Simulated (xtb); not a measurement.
phosphorus nitride (NP), singlet, geometry from GFN2-xTB. Base run: xtb with GFN2-xTB.

The xtb input:
```
$ xtb mol.xyz --gfn 2 --chrg 0 --uhf 0 --json

# file mol.xyz
2

N     -0.00000000    -0.00000000    -0.99436149
P      0.00000000     0.00000000     0.46403536
```

Each row names what was changed in the base input (with any setting that the change needs).

```
change                         ΔE vs base (eV)  SCF cycles  dipole (D)
-----------------------------  ---------------  ----------  ----------
base                                      0.00          11        1.90
charge = 0; multiplicity = 3              3.73          12        0.64
charge = -1; multiplicity = 2            -4.48          12           -
charge = 0; multiplicity = 5              8.47          10        0.15
charge = 2; multiplicity = 1             40.08          16           -
charge = 1; multiplicity = 4             20.61          11           -
charge = 1; multiplicity = 2             15.61          12           -
```

All states are at the same geometry, so the differences are vertical. In GFN-xTB differences between charges lack an empirical shift and aren't ionisation energies, and spin states lack spin polarisation.
